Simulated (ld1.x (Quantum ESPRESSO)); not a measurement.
**PBEsol PAW dataset for manganese (Mn), scalar-relativistic all-electron reference.**

ld1.x (Quantum ESPRESSO) 7.5 input, shortened:

```
&input
   title='Mn', zed=25., rel=1, dft='PBESOL', iswitch=3,
   config='[Ar] 3d5 4s2 4p0'
 /
 &inputp
   pseudotype=3, lpaw=.true., tm=.true., lloc=-1, rcloc=1.30,
   nlcc=.true., new_core_ps=.true.,
   which_augfun='PSQ', rmatch_augfun_nc=.true.
 /
6
3S  1  0   2.00   0.00  1.20  1.65  0.0
4S  2  0   2.00   0.00  1.20  1.65  0.0
3P  2  1   6.00   0.00  1.25  1.45  0.0
4P  3  1   0.00   0.00  1.25  1.45  0.0
3D  3  2   5.00   0.00  1.05  1.40  0.0
3D  3  2   0.00   0.40  1.05  1.40  0.0
 &test
   configts(1)='3s2 3p6 3d5 4s2 4p0'
 /
```

All-electron outer shells of the reference configuration (PBEsol, scalar-relativistic, ld1.x):

| shell | level (eV) | outermost node (bohr) | outermost maximum (bohr) |
| --- | --- | --- | --- |
| 2s | -743.11 | 0.08 | 0.23 |
| 2p | -629.76 | – | 0.19 |
| 3s | -85.64 | 0.34 | 0.74 |
| 3p | -54.48 | 0.31 | 0.75 |
| 3d | -6.79 | – | 0.76 |
| 4s | -5.12 | 1.05 | 2.51 |
| 4p | -1.35 | 1.16 | 3.38 |

Question: Does the generator finish with these settings?

Answer: Yes, a potential is produced and its reference levels are reproduced.

Question: Is the overlap operator S = 1 + Σ q|β⟩⟨β| positive definite (Bessel basis up to 400 Ry)?

Answer: No: its lowest eigenvalue is -0.063, in the p channel, so the generalised eigenproblem breaks down once the basis is large enough.

Question: Tests: 3s2 3p6 3d5 4s1 4p0; 3s2 3p6 3d5 4s0 4p0; 3s2 3p6 3d4 4s0 4p0; 3s2 3p6 3d6 4s0 4p0; 3s2 3p6 3d5 4s1.5 4p0; 3s2 3p6 3d5 4s0 4p1; 3s2 3p6 3d6 4s1 4p0. Which has the largest error in its energy relative to the reference configuration, and how large is it?

Answer: 3s2 3p6 3d5 4s0 4p0, with -2.1 meV (all-electron minus pseudo) on +23.94 eV.

The ghost test of this file was not conclusive. Its overlap operator is not positive definite in a basis up to 400 Ry (lowest eigenvalue s -0.01, p -0.06), so the file is unfit for use: the generalised eigenproblem breaks down once the basis is large enough, and its test numbers describe a broken file.

The calculation behind this took 1.9 s (wall time) on one thread (processor not recorded).
